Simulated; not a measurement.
Ligand exchange: MgHCl + InH2(NH2) → MgH(NH2) + InH2Cl

Species: MgHCl `[MgH][Cl]`, singlet; InH2(NH2), singlet; MgH(NH2), singlet; InH2Cl `[Cl][InH2]`, singlet. The partners trade Cl for NH2: Mg–Cl and In–NH2 bonds give way to Mg–NH2 and In–Cl.

Shapes, held fixed at every level: PBE0-D4/def2-TZVP. Programs: an electronic-structure code. The zero-point and thermal change to 298 K, harmonic and unscaled (PBE0-D4/def2-TZVP), is -2.8 kJ/mol.

```
               level                   kind  ΔH(298 K) (kJ/mol)  less CCSD(T)/def2-TZVPP core time (sum over the molecules)
r2SCAN-D4/def2-TZVPP               meta-GGA               +33.4                     -1.4                               16 s
 B3LYP-D4/def2-TZVPP          global hybrid               +31.0                     -3.8                               11 s
 BHLYP-D4/def2-TZVPP          global hybrid               +31.5                     -3.3                              8.5 s
      MP2/def2-TZVPP    perturbation theory               +35.1                     +0.3                                  –
    CCSD(T)/def2-SVP  coupled cluster or CI               +38.1                     +3.3                              5.1 s
       CCSD/def2-SVP  coupled cluster or CI               +37.0                     +2.2                                  –
  CCSD(T)/def2-TZVPP  coupled cluster or CI               +34.8                      0.0                               38 s
```

The highest level, CCSD(T)/def2-TZVPP, gives ΔH(298 K) = +34.8 kJ/mol; the levels span +31.0 to +38.1. The column of differences is taken from that level and isn't an error. No measured value is set beside it here. For atoms past krypton def2 sets carry core potentials with scalar relativity. Outer-core shells of In, Mg are correlated in most correlated rows, in sets that cover them unevenly. Core time is wall time times threads, on shared x86 and Arm servers, and rough.

Wall time of the runs with 3 to 6 atoms in the input: CCSD(T)/def2-SVP single point (4 runs), 0.25 to 1.1 s each; BHLYP-D4/def2-TZVPP single point (4 runs), 0.45 to 1.3 s each; B3LYP-D4/def2-TZVPP single point (4 runs), 0.55 to 1.9 s each; r2SCAN-D4/def2-TZVPP single point (4 runs), 0.9 to 2.1 s each; CCSD(T)/def2-TZVPP single point (4 runs), 0.9 to 10 s each; PBE0-D4/def2-TZVP vibrational analysis (4 runs), 3.8 to 35 s each. They ran on 2 to 4 threads of Arm Neoverse V1 (where recorded). The times give a sense of scale, and aren't a controlled comparison. Some hosts were shared, and the program was a development build.
